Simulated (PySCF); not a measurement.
Species: C4H10N2OSi2.
Numbering: `[N:1]#[C:2][CH2:3][O:4][Si@H:5]1[CH2:6][CH2:7][SiH2:8][NH:9]1`

Geometry (PBE0-D3(BJ)/def2-SVP, Å), atoms numbered from 1 in this order:
```
atom  x, y, z in Å
N1     3.5471    1.2021   -1.0817
C2     2.8023    0.7973   -0.2953
C3     1.8555    0.2923    0.7084
O4     0.5882    0.1372    0.1677
Si5   -0.8590    0.6193    0.8782
C6    -2.1390    0.7284   -0.4885
C7    -3.4855    0.1676    0.0102
Si8   -3.1369   -1.1740    1.2998
N9    -1.5972   -0.5783    1.8854
H10    1.8758    1.0016    1.5600
H11    2.2488   -0.6707    1.0834
H12   -0.4969    1.8537    1.6435
H13   -2.2348    1.7455   -0.9008
H14   -1.7324    0.1058   -1.3046
H15   -4.1152   -0.1925   -0.8188
H16   -4.0627    0.9583    0.5186
H17   -4.1610   -1.2264    2.3894
H18   -3.0515   -2.5473    0.7058
H19   -1.1712   -0.9308    2.7353
```

NICS = −σ at a ghost point: NICS(0) at the centroid of the ring atoms, NICS(1) 1 Å to either side along the normal of their mean plane, zz for the tensor component along that normal. Level: GIAO PBE0/pcSseg-1 (PySCF, non-relativistic, gas phase) on the PBE0-D3(BJ)/def2-SVP geometry, one conformer.

Ring bond lengths (Å), with Mayer bond orders in brackets: Si5–C6 1.876 (0.93), C6–C7 1.541 (1.02), C7–Si8 1.893 (0.92), Si8–N9 1.752 (0.95), N9–Si5 1.730 (0.99).

Question: Give the NICS values of each ring in ppm.

Answer: 
```csv
ring,type,NICS(0),"NICS(1), two faces","NICS(1)zz, two faces",rms pucker (Å),"centre to ring atoms, mean (Å)"
Si5–C6–C7–Si8–N9,5-membered ring with N and 2 Si; formal bonds all single,-5.3,-3.5 / -2.8,-1.7 / -0.1,0.14,1.48
```

Question: What can be read from them?

Answer: 
- Si5–C6–C7–Si8–N9: mean NICS(1)zz -0.9 ppm, near zero. Si5, C6, C7, Si8 have four or more neighbours; no verdict on aromaticity is drawn.

Question: At the first NICS(1) probe listed for ring Si5–C6–C7–Si8–N9, 1 Å off the ring, what do the in-plane components average?

Answer: The isotropic value is a third of the trace: (3 × -3.5 − (-1.7))/2 = -4.4 ppm.

Question: How shielded are the nuclei of the rings and their hydrogens (means over atoms taken as equivalent)?

Answer: 
```
atoms                      environment  σ isotropic (ppm)
  Si5             oxygen-bound silicon              343.3
   C6      sp3 carbon bound to silicon              177.2
   C7      sp3 carbon bound to silicon              179.7
  Si8                     SiH2 silicon              372.4
   N9  nitrogen bridging silicon atoms              225.6
  H12                    Si–H hydrogen              26.21
  H13               methylene hydrogen              30.07
  H14               methylene hydrogen              30.38
  H15               methylene hydrogen              30.21
  H16               methylene hydrogen              30.43
  H17                    Si–H hydrogen              26.45
  H18                    Si–H hydrogen              26.39
  H19                     N–H hydrogen              30.52
```

Question: How do the values depend on the level or the medium?

Answer: 
```
                             level  NICS(0), Si5–C6–C7–Si8–N9  mean NICS(1)zz, Si5–C6–C7–Si8–N9
                PBE0/pcSseg-1, gas                       -5.3                              -0.9
             wB97X-D/pcSseg-1, gas                       -5.1                              -0.7
PBE0/pcSseg-1, IEF-PCM cyclohexane                       -5.3                              -0.9
```

The geometry is the same throughout; the continuum's cavity takes Bondi-type radii × 1.2.

Wall-clock times with 19 atoms in the input: PBE0/pcSseg-1 NMR shielding (2 runs), 35 to 36 s each; wB97X-D/pcSseg-1 NMR shielding, 43 s. They ran on one thread of Arm Neoverse V2. This isn't a like-for-like benchmark. The machines were shared with other jobs, which can slow a run.
